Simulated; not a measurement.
## One elementary step

Start structure (SnNH7, closed shell), relaxed at PBE0-D4/def2-TZVP:

```
atom    x (Å)    y (Å)    z (Å)
 Sn1  -0.8854   0.9746  -0.3596
  N2   0.7302   0.1684   0.5785
  H3  -0.6172   0.7473  -2.0267
  H4  -1.0963   2.6442  -0.0243
  H5  -2.2334   0.0959   0.2004
  H6   0.9060  -2.3700  -0.0306
  H7   0.9222  -3.0935  -0.2286
  H8   0.6715   0.2303   1.5874
  H9   1.6025   0.6027   0.3035
```

The step: SnNH₅ ([NH2][SnH3]) + H₂ → SnH₄ + NH₃; bonds formed: Sn1–H7, N2–H6; bonds broken: Sn1–N2, H6–H7. Program: an electronic-structure code. Basis: def2-TZVPP and def2-QZVPP. Cores are frozen in the correlated methods. Filled d shells of the heavier atoms are correlated. Core potentials replace the inner electrons of the atoms past krypton. The def2 sets are not built for correlating such inner shells, so the correlated values are less sure here. Extrapolation: Hartree–Fock as exp(−7.88 √X), correlation as X^−2.97. Energies below are by CCSD(T) at an estimated basis limit (MP2 extrapolated from triple and quadruple zeta, plus CCSD(T) − MP2 in triple zeta).

What are the electronic barrier and the energy of the step, from the start structure to the end structure? (Judge from chemistry; the value comes from the calculation.)

The calculation gives: Barrier 155.6 kJ/mol; step energy -37.4 kJ/mol (downhill); reverse barrier, their difference, 193.0 kJ/mol. Barrier and step energy count from the start structure, the reverse barrier from the end structure.

The saddle point: One imaginary mode of 1461i cm⁻¹.
```json
{"pair": "Sn1–H7", "start (Å)": "4.45", "saddle (Å)": "2.22", "end (Å)": "1.70"}
{"pair": "N2–H6", "start (Å)": "2.62", "saddle (Å)": "1.24", "end (Å)": "1.01"}
{"pair": "Sn1–N2", "start (Å)": "2.03", "saddle (Å)": "2.18", "end (Å)": "3.13"}
{"pair": "H6–H7", "start (Å)": "0.75", "saddle (Å)": "1.10", "end (Å)": "3.18"}
```

Zero-point energy (harmonic, PBE0-D4): ZPE is 151.1 kJ/mol at the start and 153.2 kJ/mol at the saddle, so the barrier goes from 155.6 to 157.7 kJ/mol.

The T1 diagnostic stays at or below 0.014.

Labels in which every atom is bracketed show which atoms are joined, not bond orders.

For scale, one of the runs: CCSD(T)/def2-TZVPP, 179 basis functions (an equivalent command: `dft run in.yaml --threads 2`). Time: 35 s of wall clock on 2 CPU threads; the host was shared. Peak host memory: 2.1 GiB.
